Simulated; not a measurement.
Isoelectronic series with 85 electrons, each ion in its NIST ground configuration. Method: scalar-relativistic Kohn-Sham, PBE, spin-polarised, spherical densities, finite nucleus; open shells are filled with parallel spins first (spin-orbit coupling, left out, can overturn this in heavy ions); Fermi nuclear charge, rms radius of each element as measured or else 0.836 A^(1/3) + 0.57 fm; computed with a radial shooting solver on a logarithmic mesh with Libxc functionals. Total energies (hartree) and mean radii <r> (bohr) (* marks an orbital that is empty in some or all of the ions):

| ion | configuration | E (hartree) | 6p down* | 6p up* |
|---|---|---|---|---|
| At | [Hg] 6p5 | -22859.9425 | 2.646 | 2.625 |
| Rn+ | [Hg] 6p5 | -23546.9582 | 2.353 | 2.343 |
| Fr2+ | [Hg] 6p5 | -24247.4488 | 2.151 | 2.145 |
| Ra3+ | [Hg] 6p5 | -24961.1417 | 1.996 | 1.992 |
| Ac4+ | [Hg] 6p5 | -25688.4906 | 1.872 | 1.869 |
| Th5+ | [Hg] 6p5 | -26428.8408 | 1.767 | 1.765 |
| Pa6+ | [Hg] 6p5 | -27183.6461 | 1.678 | 1.676 |
| U7+ | [Hg] 6p5 | -27951.3656 | 1.600 | 1.599 |
| Np8+ | [Hg] 5f1 6p4 | -28734.0414 | 1.545 | 1.540 |
| Pu9+ | [Hg] 5f3 6p2 | -29529.6508 | 1.507 | 1.497 |
| Am10+ | [Hg] 5f3 6p2 | -30341.2332 | 1.448 | 1.439 |
| Cm11+ | [Hg] 5f3 6p2 | -31168.1907 | 1.395 | 1.387 |
| Bk12+ | [Hg] 5f3 6p2 | -32009.6041 | 1.346 | 1.339 |
| Cf13+ | [Hg] 5f3 6p2 | -32866.0131 | 1.301 | 1.294 |
| Es14+ | [Hg] 5f4 6p1 | -33738.4399 | 1.268 | 1.261 |
| Fm15+ | [Hg] 5f5 | -34626.6540 | 1.237 | 1.229 |
| Md16+ | [Hg] 5f5 | -35530.7388 | 1.200 | 1.192 |
| No17+ | [Hg] 5f5 | -36451.1080 | 1.165 | 1.158 |
| Lr18+ | [Hg] 5f5 | -37387.5525 | 1.133 | 1.126 |

Run times: 19 timed runs behind this needed 0.27 to 0.3 s of wall time each (median 0.29 s), on one thread (processor not recorded).
